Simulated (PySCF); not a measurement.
**AtS⁺: frontier orbitals**

B3LYP at R = 2.354 Å; PySCF, scalar-relativistic core potentials, basis sets At def2-SVP with ECP60, S def2-SVP. State: ³Σ⁻ (triplet), unpaired electrons π ↑↑. Only the outer orbitals are listed, counted within each symmetry, core potentials removing the inner ones.

```json
{"spin": "α", "orbital": "7σ", "occ.": "1", "ε (eV)": "-29.74", "on At (%)": "73", "main shells (%)": "72 At s, 23 S s"}
{"spin": "α", "orbital": "8σ", "occ.": "1", "ε (eV)": "-25.88", "on At (%)": "30", "main shells (%)": "70 S s, 26 At s"}
{"spin": "α", "orbital": "9σ", "occ.": "1", "ε (eV)": "-17.23", "on At (%)": "44", "main shells (%)": "50 S p, 42 At p"}
{"spin": "α", "orbital": "4π", "occ.": "1", "ε (eV)": "-16.21", "on At (%)": "37", "main shells (%)": "62 S p, 36 At p"}
{"spin": "α", "orbital": "4π", "occ.": "1", "ε (eV)": "-16.21", "on At (%)": "37", "main shells (%)": "62 S p, 36 At p"}
{"spin": "α", "orbital": "5π", "occ.": "1", "ε (eV)": "-13.85", "on At (%)": "64", "main shells (%)": "63 At p, 36 S p"}
{"spin": "α", "orbital": "5π", "occ.": "1", "ε (eV)": "-13.85", "on At (%)": "64", "main shells (%)": "63 At p, 36 S p"}
{"spin": "α", "orbital": "10σ", "occ.": "0", "ε (eV)": "-9.17", "on At (%)": "59", "main shells (%)": "54 At p, 42 S p"}
{"spin": "α", "orbital": "11σ", "occ.": "0", "ε (eV)": "-0.29", "on At (%)": "87", "main shells (%)": "66 At s, 19 At d, 9 S s"}
{"spin": "α", "orbital": "6π", "occ.": "0", "ε (eV)": "1.34", "on At (%)": "85", "main shells (%)": "84 At d, 13 S d"}
{"spin": "β", "orbital": "7σ", "occ.": "1", "ε (eV)": "-29.09", "on At (%)": "79", "main shells (%)": "77 At s, 17 S s"}
{"spin": "β", "orbital": "8σ", "occ.": "1", "ε (eV)": "-24.40", "on At (%)": "27", "main shells (%)": "74 S s, 20 At s"}
{"spin": "β", "orbital": "9σ", "occ.": "1", "ε (eV)": "-16.72", "on At (%)": "44", "main shells (%)": "48 S p, 42 At p"}
{"spin": "β", "orbital": "4π", "occ.": "1", "ε (eV)": "-14.84", "on At (%)": "66", "main shells (%)": "64 At p, 34 S p"}
{"spin": "β", "orbital": "4π", "occ.": "1", "ε (eV)": "-14.84", "on At (%)": "66", "main shells (%)": "64 At p, 34 S p"}
{"spin": "β", "orbital": "5π", "occ.": "0", "ε (eV)": "-11.17", "on At (%)": "36", "main shells (%)": "64 S p, 35 At p"}
{"spin": "β", "orbital": "5π", "occ.": "0", "ε (eV)": "-11.17", "on At (%)": "36", "main shells (%)": "64 S p, 35 At p"}
{"spin": "β", "orbital": "10σ", "occ.": "0", "ε (eV)": "-8.72", "on At (%)": "57", "main shells (%)": "52 At p, 43 S p"}
```

Which are the highest filled and the lowest empty level, where do they sit, and how wide is the gap?

Highest filled α 5π at -13.85 eV (in %: 63 At p, 36 S p); lowest empty β 5π at -11.17 eV (in %: 64 S p, 35 At p); the gap at B3LYP is 2.68 eV. Both belong to one degenerate shell, split only by its one-sided filling, so this is no excitation gap.

```json
{"bond order (Mayer)": "1.94", "⟨S²⟩": "2.005", "charge on At (Mulliken, basis-dependent)": "0.71", "charge on At (Löwdin, basis-dependent)": "0.66", "dipole moment (positive dipole points towards S; it is taken about the centre of mass and depends on that origin)": "1.35 D", "polarisability along the bond": "72.5 bohr³", "polarisability across the bond": "24.6 bohr³"}
```

Spin–orbit coupling is left out, which matters for elements this heavy, above all for dissociation energies. The state is the lowest determinant that a PBE0 search found; another state may lie lower at other levels.
